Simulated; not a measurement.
Results of a calculation; reference values are marked as such.
Ba V, 52 electrons, occupied as [Kr] 4d9.5 5s2 5p4 5d0.5 (fractional occupations, a model configuration). Code: a radial shooting solver on a logarithmic mesh with Libxc functionals. Model: Dirac Kohn-Sham, exchange-only PBE, spin-unpolarised, spherical densities, finite nucleus; open shells fill j = l - 1/2 first; Fermi nuclear charge, rms radius 4.8378 fm.

Unscreened Slater integrals over Kohn-Sham orbitals (eV). Large and small components are both included. Empty in this configuration: 5d5/2.

| integral | value |
|---|---|
| F0(5d3/2,5d3/2) | 10.722 |
| F2(5d3/2,5d3/2) | 5.7456 |
| F0(5d3/2,5p3/2) | 11.900 |
| F2(5d3/2,5p3/2) | 6.0669 |
| G1(5d3/2,5p3/2) | 7.2643 |
| G3(5d3/2,5p3/2) | 4.5577 |
| F0(5d3/2,5p1/2) | 12.038 |
| G1(5d3/2,5p1/2) | 6.9844 |
| F0(5d3/2,5s1/2) | 12.376 |
| G2(5d3/2,5s1/2) | 4.7543 |
| F0(5d3/2,5d5/2) | 10.669 |
| F2(5d3/2,5d5/2) | 5.7173 |
| G2(5d3/2,5d5/2) | 5.7156 |
| G4(5d3/2,5d5/2) | 3.8620 |
| F0(5p3/2,5p3/2) | 13.756 |
| F2(5p3/2,5p3/2) | 7.4829 |
| F0(5p3/2,5p1/2) | 13.999 |
| G2(5p3/2,5p1/2) | 7.5729 |
| F0(5p3/2,5s1/2) | 14.603 |
| G1(5p3/2,5s1/2) | 9.7788 |
| F0(5p3/2,5d5/2) | 11.821 |
| F2(5p3/2,5d5/2) | 5.9951 |
| G1(5p3/2,5d5/2) | 7.1169 |
| G3(5p3/2,5d5/2) | 4.4678 |
| F0(5p1/2,5p1/2) | 14.261 |
| F0(5p1/2,5s1/2) | 14.914 |
| G1(5p1/2,5s1/2) | 10.251 |
| F0(5p1/2,5d5/2) | 11.955 |
| G3(5p1/2,5d5/2) | 4.2904 |
| F0(5s1/2,5s1/2) | 15.697 |
| F0(5s1/2,5d5/2) | 12.283 |
| G2(5s1/2,5d5/2) | 4.6101 |
| F0(5d5/2,5d5/2) | 10.616 |
| F2(5d5/2,5d5/2) | 5.6909 |
| F4(5d5/2,5d5/2) | 3.8457 |

The run behind this needed 0.1 s (wall time) on one thread (processor not recorded).
